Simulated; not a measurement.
Charge is removed step by step from the 2p3/2 level of the nobelium ion No+, starting from [He] 2s2 2p(1/2: 2, 3/2: 4) 3s2 3p6 3d10 4s2 4p6 4d10 4f14 5s2 5p6 5d10 5f14 6s2 6p6 7s1. Calculated with a radial shooting solver on a logarithmic mesh with Libxc functionals: Dirac Kohn-Sham, LDA (Slater exchange, Perdew-Wang correlation), spin-unpolarised, spherical densities, point nucleus.

| removed (e) | E - E(0) (eV) | eigenvalue (eV) | E minus straight line (eV) |
|---|---|---|---|
| 0 | 0.000 | -21704 | 0.000 |
| 0.25 | 5436.6 | -21789 | -31.917 |
| 0.5 | 10894.4 | -21874 | -42.602 |
| 0.75 | 16373.5 | -21959 | -31.985 |
| 1 | 21874 | -22045 | 0.000 |

Removing the whole electron costs 21874 eV by Delta-SCF, against 21704 eV from minus the eigenvalue at the starting occupation. Slater's transition state (half an electron removed) gives 21874 eV. Integrating minus the eigenvalue over the occupation (Janak's theorem) gives 21874 eV. The mean slope of the eigenvalue, de/dn, is 341 eV per electron.

Cost: 5 timed runs behind this took 0.28 to 0.31 s of wall time each (median 0.29 s), on one thread (processor not recorded).
